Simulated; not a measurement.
Values are calculated unless marked as measured or tabulated.
Species: No II. Configuration: [Rn] 5f14 7p1 (not the ground configuration).

Level of theory: Dirac Kohn-Sham, PBE, spin-unpolarised, spherical densities, finite nucleus; open shells fill j = l - 1/2 first; Fermi nuclear charge, rms radius 5.9 fm (estimated from 0.836 A^(1/3) + 0.57 fm) (a radial shooting solver on a logarithmic mesh with Libxc functionals).

Energy parts (eV):
total: -1000272.20
kinetic: 1306408.46
electron-nucleus: -2657794.85
Hartree: 366981.31
exchange-correlation: -15867.12

Orbitals (lengths in bohr, moments of r in powers of bohr; <r^-3> diverges for s and p1/2):
orbital,occ.,eigenvalue (eV),<r^-3>,<r^4>,<1/r>,<r^2>
1s1/2,2,-149475.7,-,1.109e-07,149.4,0.0001930
2s1/2,2,-29083.38,-,0.00001418,38.79,0.002789
2p1/2,2,-28197.44,-,7.781e-06,38.91,0.001866
2p3/2,4,-21711.39,51770,0.00001798,25.71,0.003019
3s1/2,2,-7576.315,-,0.0005041,13.91,0.01816
3p1/2,2,-7158.844,-,0.0004171,13.85,0.01609
3p3/2,4,-5624.614,13450,0.0007648,10.34,0.02209
3d3/2,4,-4968.559,2419,0.0004708,10.24,0.01635
3d5/2,6,-4678.516,1739,0.0005551,9.622,0.01792
4s1/2,2,-2043.225,-,0.009740,5.964,0.08252
4p1/2,2,-1846.638,-,0.009625,5.863,0.08109
4p3/2,4,-1426.475,3757,0.01640,4.663,0.1064
4d3/2,4,-1116.911,648.4,0.01622,4.491,0.1031
4d5/2,6,-1043.213,451.6,0.01863,4.271,0.1107
4f5/2,6,-635.2778,118.3,0.01689,4.038,0.09900
4f7/2,8,-614.5636,109.0,0.01803,3.956,0.1025
5s1/2,2,-477.3228,-,0.1558,2.717,0.3341
5p1/2,2,-394.8493,-,0.1779,2.607,0.3541
5p3/2,4,-284.2735,980.9,0.3086,2.143,0.4657
5d3/2,4,-163.7511,146.0,0.4677,1.923,0.5582
5d5/2,6,-147.5339,99.46,0.5496,1.833,0.6039
5f5/2,6,-15.1938,14.14,4.027,1.304,1.321
5f7/2,8,-12.8560,12.47,5.129,1.257,1.451
6s1/2,2,-71.5315,-,3.895,1.119,1.638
6p1/2,2,-46.8876,-,6.339,0.9919,2.047
6p3/2,4,-30.3485,132.4,14.43,0.7854,3.050
7p1/2,1,-6.7540,-,632.7,0.2915,20.32
7p3/2,0,-5.5089,10.90,1165,0.2462,27.95

The highest occupied level is 7p1/2 at -6.754 eV. The electron density at the nucleus is 1.449e+07 e/bohr^3. Summed over all electrons, <r^2> = 72.11 bohr^2, which gives a Langevin (diamagnetic) susceptibility term of -57.1 x 10^-6 cm^3/mol.

Run time: the calculation behind this needed 0.23 s of wall time on one thread (processor not recorded).
